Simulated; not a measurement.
Input (CCSD(T)/aug-cc-pVDZ):

Input:
```yaml
crystal:
  periodic: [false, false, false]
  atoms:
    - {symbol: C, position_ang: [2.54384328, -0.02186337, -0.33280936]}
    - {symbol: C, position_ang: [1.21355244, 0.72221762, -0.38227315]}
    - {symbol: C, position_ang: [0.00515770, -0.17319967, -0.11718862]}
    - {symbol: C, position_ang: [-1.31750015, 0.57387087, -0.27441969]}
    - {symbol: C, position_ang: [-2.54293315, -0.32000287, -0.11605114]}
    - {symbol: O, position_ang: [0.09676328, -0.80383387, 1.16516243]}
    - {symbol: H, position_ang: [2.58596125, -0.79484291, -1.10385043]}
    - {symbol: H, position_ang: [2.68046608, -0.51076574, 0.63179224]}
    - {symbol: H, position_ang: [3.38242610, 0.65739244, -0.49501466]}
    - {symbol: H, position_ang: [1.08671786, 1.19669990, -1.35999055]}
    - {symbol: H, position_ang: [1.21049679, 1.53575570, 0.35380144]}
    - {symbol: H, position_ang: [0.02418516, -1.01057454, -0.82242639]}
    - {symbol: H, position_ang: [-1.34693866, 1.38586263, 0.46277913]}
    - {symbol: H, position_ang: [-1.33020948, 1.05504211, -1.25700021]}
    - {symbol: H, position_ang: [-2.53934020, -0.81670221, 0.85421913]}
    - {symbol: H, position_ang: [-3.46571417, 0.25601819, -0.20320104]}
    - {symbol: H, position_ang: [-2.55984279, -1.09644206, -0.88457693]}
    - {symbol: H, position_ang: [0.08496510, -0.11290816, 1.83862055]}
basis:
  gaussian:
    orbitals: aug-cc-pVDZ
total_charge: 1
magnetization: {spin_polarized: true, initial_magnetization: 1}
correlation: {method: ccsd_t, electrons: outside_noble_gas}
```

Output:

```
Functional definition: HF
integrals: 3.04 GiB planned
2415 factors; integrals over basis functions are off by at most 6.9e-4 eV
1.20 GiB of device memory are held for the factors and their scratch space
mean field: 1.66 GiB planned
mean field evaluation 1: about -7359.7658 eV, gradient 4.1e1 eV
mean field evaluation 2: about -7359.7663 eV, gradient 4.1e1 eV
mean field evaluation 4: about -7368.6611 eV, gradient 5.1e0 eV
mean field evaluation 8: about -7370.0756 eV, gradient 3.6e0 eV
mean field evaluation 16: about -7371.3039 eV, gradient 8.3e-4 eV
mean field evaluation 32: about -7370.7607 eV, gradient 2.8e0 eV
mean field evaluation 64: about -7367.6254 eV, gradient 1.4e1 eV
mean field evaluation 96: about -7368.9375 eV, gradient 3.9e0 eV
mean field evaluation 128: about -7369.5319 eV, gradient 6.9e-2 eV
mean field evaluation 160: about -7367.9143 eV, gradient 2.3e0 eV
mean field -7371.30390090 eV, -270.8904219090 hartree, gradient 1.1e-6 eV, S^2 0.762326; 5 other end points of the search recorded, 0 dependent functions left out
determinant -7371.30390090 eV, -270.8904219090 hartree, with singles and doubles -7398.27606157 eV, -271.8816305312 hartree
determinant -7369.53209365 eV, -270.8253091934 hartree, with singles and doubles -7396.90291111 eV, -271.8311681825 hartree
6 core orbitals not correlated
reference -7371.30390090 eV, -270.8904219090 hartree; 19, 18 occupied and 221, 222 virtual orbitals, 2415 factors
second order -24.47657958 eV of doubles, -0.00000000 eV of singles
coupled cluster: 20.45 GiB planned
cycle   1  -26.87718243 eV  change    -1.0e0 eV  update   3.7e-2
cycle   2  -26.92945433 eV  change   -5.2e-2 eV  update   1.4e-2
cycle   3  -26.93899668 eV  change   -9.5e-3 eV  update   1.1e-2
cycle   4  -26.95912433 eV  change   -2.0e-2 eV  update   8.1e-3
cycle   5  -26.97960079 eV  change   -2.0e-2 eV  update   5.3e-3
cycle   6  -26.98387554 eV  change   -4.3e-3 eV  update   1.5e-3
cycle   7  -26.98697504 eV  change   -3.1e-3 eV  update   9.5e-4
cycle   8  -26.98667338 eV  change    3.0e-4 eV  update   4.3e-4
cycle   9  -26.98683270 eV  change   -1.6e-4 eV  update   3.3e-4
cycle  10  -26.98654667 eV  change    2.9e-4 eV  update   1.8e-4
cycle  11  -26.98670575 eV  change   -1.6e-4 eV  update   9.9e-5
cycle  12  -26.98666953 eV  change    3.6e-5 eV  update   3.4e-5
perturbative correction -0.92414266 eV, -0.0339616164 hartree
Total energy: -7399.21471310 eV, -271.9161253386 hartree
```
